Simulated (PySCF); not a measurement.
## Spinor energies of Rn⁷⁶⁺ (radon, charge +76)

Start: [Ne]. Calculated with PySCF 2.14 in an uncontracted even-tempered set (16 s from 16 bohr⁻², ratio 2.6; 14 p from 21 bohr⁻², ratio 2.6; 6 d from 22 bohr⁻², ratio 2.8; 3 f from 450 bohr⁻², ratio 2.8): generalised Hartree-Fock with the X2C-1e Hamiltonian and a Gaussian nucleus; spin-orbit coupling (SO) screened by Boettger's factors.

```
spinor shell  electrons  ε, screened SO (eV)  weight of nominal j (screened SO)  rms radius, screened SO (bohr)
       1s1/2          2            -106502.0                              1.000                          0.0169
       2s1/2          2             -25250.3                              1.000                          0.0672
       2p1/2          2             -24642.3                              1.000                          0.0565
```

Task: Where does 2p3/2 lie, and what is the 2p spin-orbit splitting (screened SO)?

Result: At -21798.7 eV, 2843.7 eV above 2p1/2.

| quantity | screened SO |
| --- | --- |
| E (hartree) | -15528.35860 |
| M_J | 0 |
| ⟨J²⟩ | 0.000 |
| ⟨L²⟩ | 0.069 |
| ⟨S²⟩ | 0.069 |

Breit and QED terms are absent; they matter most for the inner s and p1/2 levels.

Densities and radii are taken from the X2C orbitals without a picture-change correction, which distorts them close to the nucleus.
